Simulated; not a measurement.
Species: the promethium ion Pm3+. Configuration: [Xe] 4f2 5d2 (not the ground configuration).

Calculated with a radial shooting solver on a logarithmic mesh with Libxc functionals: Dirac Kohn-Sham, PBEsol, spin-unpolarised, spherical densities, finite nucleus; open shells fill j = l - 1/2 first; Fermi nuclear charge, rms radius 4.962 fm.

Energy parts (Ry):
part                       energy
total                 -20041.1768
kinetic                21668.9229
electron-nucleus      -48846.4183
Hartree                 7584.6732
exchange-correlation    -448.3547

Orbitals (lengths in bohr, moments of r in powers of bohr):
| orbital | occ. | eigenvalue (Ry) | <r^4> | <r> | small-component weight |
|---|---|---|---|---|---|
| 1s1/2 | 2 | -3307.533 | 1.419e-06 | 0.02319 | 5.13e-02 |
| 2s1/2 | 2 | -540.5596 | 0.0002292 | 0.09850 | 1.12e-02 |
| 2p1/2 | 2 | -512.1421 | 0.0001430 | 0.08248 | 1.13e-02 |
| 2p3/2 | 4 | -471.0078 | 0.0001828 | 0.08900 | 1.05e-02 |
| 3s1/2 | 2 | -120.8952 | 0.009110 | 0.2603 | 3.50e-03 |
| 3p1/2 | 2 | -108.7028 | 0.008374 | 0.2500 | 3.44e-03 |
| 3p3/2 | 4 | -100.4383 | 0.01007 | 0.2626 | 3.23e-03 |
| 3d3/2 | 4 | -79.20960 | 0.007484 | 0.2341 | 3.11e-03 |
| 3d5/2 | 6 | -77.42002 | 0.007924 | 0.2380 | 3.05e-03 |
| 4s1/2 | 2 | -26.89092 | 0.2224 | 0.5892 | 1.11e-03 |
| 4p1/2 | 2 | -22.23248 | 0.2545 | 0.6031 | 1.05e-03 |
| 4p3/2 | 4 | -20.38479 | 0.3036 | 0.6306 | 9.75e-04 |
| 4d3/2 | 4 | -12.69274 | 0.4317 | 0.6694 | 8.27e-04 |
| 4d5/2 | 6 | -12.35758 | 0.4562 | 0.6789 | 8.08e-04 |
| 5s1/2 | 2 | -5.64219 | 6.145 | 1.357 | 2.71e-04 |
| 5p1/2 | 2 | -4.26785 | 9.241 | 1.489 | 2.25e-04 |
| 5p3/2 | 4 | -3.96010 | 11.14 | 1.561 | 2.07e-04 |
| 4f5/2 | 2 | -3.39838 | 1.643 | 0.8342 | 5.08e-04 |
| 4f7/2 | 0 | -3.35226 | 1.698 | 0.8407 | 5.02e-04 |
| 5d3/2 | 2 | -2.06458 | 35.92 | 2.040 | 1.22e-04 |
| 5d5/2 | 0 | -2.02899 | 37.97 | 2.069 | 1.19e-04 |

The highest occupied level is 5d3/2 at -28.090 eV. The configuration is held as typed, so some empty levels lie below it. The density falls to 0.001 e/bohr^3 at r = 3.62 bohr. Summed over all electrons, <r^2> = 41.38 bohr^2, which gives a Langevin (diamagnetic) susceptibility term of -32.8 x 10^-6 cm^3/mol.

Cost: the calculation behind this took 0.14 s of wall time on one thread (processor not recorded).
